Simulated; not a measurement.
One start relaxed at several levels (unnamed code in def2-TZVP; the program runs unrestricted): CuN, multiplicity 5.

```xyz
2

Cu    -0.0033    -0.0068    -1.0322
N      0.0033     0.0068     1.0322
```
Charge 0, spin multiplicity 5.

Bonds are judged by distance (1.2 times the sum of covalent radii, 1.32 for bridging hydrogen, 1.5 where pieces are held stiffly; atoms across a flat four-ring of two O, N, S or halogen bridges, and doubly bridged s-block atoms, are not joined).

The multiplicity alone is fixed; the levels may sit in different spatial states. CCSD(T) was run as well and is left out as doubtful (T1 = 0.099).

```tsv
level	first stationary point	lowering from it (kcal/mol)	final structure	point group	Cu–N bonds (Å)	lowest mode (cm⁻¹)	rough cost (core-s, shared machine)
PBE	minimum	0.0	same bonds	C∞v	1.833	461	30
r2SCAN	minimum	0.0	same bonds	C∞v	1.832	460	50
B3LYP (VWN5)	minimum	0.0	same bonds	C∞v	1.907	358	40
PBE0	minimum	0.0	same bonds	C∞v	…	…	30
```

**Question.** Estimate the withheld PBE0 entries.

**Answer.** 
- PBE0, Cu–N bonds (Å): 1.883
- PBE0, lowest mode (cm⁻¹): 388

At the end point <S²> = 6.01.
PBE: At this level the state lies 40.2 kcal/mol above the end found at multiplicity 3.
r2SCAN: At this level the state lies 33.3 kcal/mol above the end found at multiplicity 3.
B3LYP (VWN5): At this level the state lies 39.0 kcal/mol above the end found at multiplicity 3.
PBE0: At this level the state lies 37.0 kcal/mol above the end found at multiplicity 3.
